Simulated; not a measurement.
Results of a calculation; reference values are marked as such.
Sn36+, 14 electrons, occupied as [He] 2s2 2p4 3s2 3p2 4f2 (not the ground configuration). Level of theory: scalar-relativistic Kohn-Sham, AM05, spin-polarised, spherical densities, point nucleus; open shells are filled with parallel spins first (spin-orbit coupling, left out, can overturn this in heavy ions) (a radial shooting solver on a logarithmic mesh with Libxc functionals).

Unscreened Slater integrals over Kohn-Sham orbitals (eV). They are taken over the spin-up orbitals.

integral,value
"F0(4f,4f)",53.789
"F2(4f,4f)",29.812
"F4(4f,4f)",19.826
"F6(4f,4f)",14.635
"F0(4f,3p)",62.974
"F2(4f,3p)",28.688
"G2(4f,3p)",24.071
"G4(4f,3p)",16.307
"F0(4f,3s)",62.581
"G3(4f,3s)",20.369
"F0(4f,2p)",67.240
"F2(4f,2p)",8.0304
"G2(4f,2p)",1.8533
"G4(4f,2p)",1.2024
"F0(3p,3p)",86.143
"F2(3p,3p)",43.257
"F0(3p,3s)",84.301
"G1(3p,3s)",54.189
"F0(3p,2p)",113.75
"F2(3p,2p)",29.404
"G0(3p,2p)",11.609
"G2(3p,2p)",12.900
"F0(3s,3s)",82.822
"F0(3s,2p)",108.45
"G1(3s,2p)",11.285
"F0(2p,2p)",234.11
"F2(2p,2p)",111.60

Derived for the open shells (J is the average intra-shell exchange parameter used in DFT+U). 2p: J = F2/5 = 22.32 eV. 3p: J = F2/5 = 8.651 eV. 4f: F4/F2 = 0.665, F6/F2 = 0.491, J = (286 F2 + 195 F4 + 250 F6)/6435 = 2.494 eV.

Timing: the calculation behind this took 0.14 s of wall time on one thread (processor not recorded).
